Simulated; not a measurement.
Reactions of `C[O][AlH][GeH3]`.

Calculated with an electronic-structure code (gas phase, PBE0-D4/def2-TZVP geometries, no zero-point term in ΔE). CBS: MP2 limit from def2 TZ/QZ plus the TZ coupled-cluster correction, frozen cores. This one scheme is used for every species. DFT in def2-TZVPP. Elements past krypton have def2 core potentials. For Ge, Te outer-core shells are correlated without core-valence functions, which leaves a few kJ/mol of doubt a bond. Scalar relativity is left out up to krypton. One conformer a species, not always the lowest.

```csv
reaction,PBE-D4 (kJ/mol),PBE0-D4 (kJ/mol),HF/CBS(def2) (kJ/mol),CCSD(T)/CBS(def2) (kJ/mol)
`C[O][AlH][GeH3]` + `OC[TeH]` → `OC[Te][GeH3]` + `C[O][AlH2]`,-26,-29,-40,-33
`C[O][AlH][GeH3]` + `C#C` → `C#[C][AlH][GeH3]` + CH₃OH,72,71,75,75
`C[O][AlH][GeH3]` + `CC(O)=S` → `CC(=S)[O][GeH3]` + `C[O][AlH2]`,50,49,19,35
`C[O][AlH][GeH3]` + H₂ → `[AlH2][GeH3]` + CH₃OH,121,117,106,125
`C[O][AlH][GeH3]` + `FCC1CO1` → `F[CH2][AlH][GeH3]` + `COC1CO1`,165,171,186,181
`C[O][AlH][GeH3]` → `[AlH2][GeH3]` + `C=O`,244,255,223,250
`C[O][AlH][GeH3]` + CH₃SH → `C[S][AlH][GeH3]` + CH₃OH,14,14,36,21
`C[O][AlH][GeH3]` + `[OH][GeH3]` → `[GeH3][O][GeH3]` + `C[O][AlH2]`,18,14,-25,1
`C[O][AlH][GeH3]` → `C[O][AlH2]` + `[GeH2]`,207,214,162,202
`C[O][AlH][GeH3]` + `BC` → `B[CH2][AlH][GeH3]` + CH₃OH,93,95,126,102
```

Largest T1 diagnostic: 0.017, for `CC(O)=S`.

Wall times of runs on species here (2 to 12 atoms): PBE-D4/def2-TZVPP single point (22 runs), 0.1 to 12 s each; CCSD(T)/def2-TZVPP single point (22 runs), 0.1 s to 7.3 min each. They ran on 2 to 4 threads of various AMD EPYC, Arm Neoverse and Intel Xeon processors (where recorded). Some hosts were shared with other jobs. The program was a development build.
